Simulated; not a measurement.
All-electron atom: Md+ in [Xe] 4f14 5d10 5f13 6p6 7s1 6d2 (not the ground configuration).

All-electron calculation, scalar-relativistic Kohn-Sham, LDA (Slater exchange, VWN5 correlation), spin-polarised, spherical densities, finite nucleus; open shells are filled with parallel spins first (spin-orbit coupling, left out, can overturn this in heavy ions); Fermi nuclear charge, rms radius 5.89 fm (estimated from 0.836 A^(1/3) + 0.57 fm). Program: a radial shooting solver on a logarithmic mesh with Libxc functionals.

Energy parts (eV):
| part | energy |
|---|---|
| total | -968357.22 |
| kinetic | 1189257.09 |
| electron-nucleus | -2497300.53 |
| Hartree | 354475.38 |
| exchange-correlation | -14789.16 |

Orbitals (lengths in bohr, moments of r in powers of bohr; r(max) is where P^2 peaks; r(90%) holds 90 % of the orbital's charge):
orbital,occ.,eigenvalue (eV),r(max),r(90%),<r^4>,<r^2>
1s up,1,-146121.8,0.006782,0.0221,1.173e-07,0.0001990
1s down,1,-146121.8,0.006782,0.0221,1.173e-07,0.0001990
2s up,1,-28366.44,0.04157,0.0778,0.00001528,0.002934
2s down,1,-28366.39,0.04157,0.0778,0.00001528,0.002934
2p up,3,-22708.60,0.03660,0.0779,0.00001548,0.002775
2p down,3,-22708.56,0.03660,0.0779,0.00001548,0.002775
3s up,1,-7378.528,0.1185,0.189,0.0005374,0.01885
3s down,1,-7378.366,0.1185,0.189,0.0005374,0.01885
3p up,3,-5840.674,0.1237,0.202,0.0006944,0.02107
3p down,3,-5840.504,0.1237,0.202,0.0006944,0.02107
3d up,5,-4692.121,0.1016,0.190,0.0005442,0.01770
3d down,5,-4691.970,0.1016,0.190,0.0005442,0.01770
4s up,1,-1986.468,0.2628,0.393,0.01038,0.08532
4s down,1,-1986.328,0.2628,0.393,0.01038,0.08532
4p up,3,-1486.057,0.2856,0.433,0.01522,0.1025
4p down,3,-1485.925,0.2856,0.433,0.01521,0.1025
4d up,5,-1048.727,0.2880,0.458,0.01864,0.1107
4d down,5,-1048.579,0.2880,0.457,0.01863,0.1107
4f up,7,-608.8913,0.2456,0.459,0.01869,0.1041
4f down,7,-608.7045,0.2456,0.459,0.01868,0.1041
5s up,1,-469.8953,0.5329,0.783,0.1664,0.3454
5s down,1,-469.3901,0.5328,0.783,0.1662,0.3452
5p up,3,-308.3337,0.5981,0.897,0.2855,0.4483
5p down,3,-307.7340,0.5980,0.897,0.2851,0.4480
5d up,5,-157.7084,0.6662,1.06,0.5454,0.6030
5d down,5,-157.0307,0.6660,1.06,0.5440,0.6024
6p up,3,-39.0139,1.351,2.22,10.55,2.646
6p down,3,-37.8423,1.348,2.20,10.26,2.612
5f up,7,-20.9286,0.8018,1.64,3.542,1.304
5f down,6,-20.0646,0.8009,1.63,3.386,1.284
7s up,1,-12.2346,2.778,4.53,180.8,11.08
7s down,0,-10.6043,2.799,4.71,211.2,11.80
6d up,2,-9.7188,1.985,3.89,97.69,7.451
6d down,0,-8.1234,1.958,4.01,112.6,7.774

The highest occupied level is 6d up at -9.719 eV. The configuration is held as typed, so some empty levels lie below it. The density falls to 0.001 e/bohr^3 at r = 4.51 bohr.

Time and hardware: the calculation behind this took 0.44 s on one thread (processor not recorded).
